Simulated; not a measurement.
C₈H₁₈F₂Ge, SMILES `C[C](C)(C)[Ge]([F])([F])[C](C)(C)C` from Hartree–Fock to CCSD(T)

```xyz
29

C     0.8460   -1.6397    1.4500
C    -0.1533   -0.5087    1.6711
C    -1.3041   -0.9862    2.5531
C     0.5329    0.6932    2.3139
Ge   -0.9303    0.0387   -0.0503
F    -1.9796    1.3876    0.3100
F    -2.0429   -1.2203   -0.5275
C     0.0703    0.5122   -1.6756
C    -0.9356    1.0781   -2.6747
C     1.1293    1.5585   -1.3434
C     0.7209   -0.7451   -2.2454
H     1.2329   -1.9816    2.4170
H     0.3875   -2.5006    0.9565
H     1.7037   -1.3196    0.8521
H    -0.9105   -1.2908    3.5300
H    -2.0390   -0.1953    2.7206
H    -1.8222   -1.8421    2.1156
H     1.3800    1.0518    1.7233
H     0.9186    0.4089    3.2998
H    -0.1598    1.5261    2.4549
H    -0.4152    1.3445   -3.6022
H    -1.7105    0.3493   -2.9237
H    -1.4259    1.9757   -2.2923
H     0.6923    2.4565   -0.8988
H     1.6450    1.8629   -2.2615
H     1.8883    1.1721   -0.6577
H    -0.0185   -1.5190   -2.4638
H     1.2327   -0.4981   -3.1828
H     1.4670   -1.1691   -1.5683
```

Charge 0, multiplicity 1. Correlated methods include outer-core shells of Ge, which these sets cover unevenly. Scalar relativity is left out up to krypton. All single points use the PBE0-D4/def2-TZVP geometry. Frozen core, restricted reference, the Gaussian-basis code of the program.

```
     basis      HF (Eh)  MP2 corr.
  def2-SVP  -2587.11791   -1.76766
def2-TZVPP  -2587.97749   -2.17748
def2-QZVPP  -2588.04281   -2.57700
```

(1) Estimate the CCSD correlation energy and the (T) correction in each basis where they were run (hartree).

Results:

(1) 
```
     basis  CCSD corr.       (T)
  def2-SVP    -1.86797  -0.05328
def2-TZVPP    -2.25569  -0.08649
```

Wall times of runs on this molecule (29 atoms): PBE0-D4/def2-SVP single point, 3.5 s on 11 threads; PBE0-D4/def2-QZVPP single point, 7 s on one NVIDIA H100 GPU, with 11 threads; MP2/def2-QZVPP single point, 11 s on one NVIDIA H100 GPU, with 11 threads; CCSD(T)/def2-TZVPP single point, 99 s on one NVIDIA H100 GPU, with 11 threads. The processor was AMD EPYC 7R13. The hosts were shared with other jobs. The program was a development build.
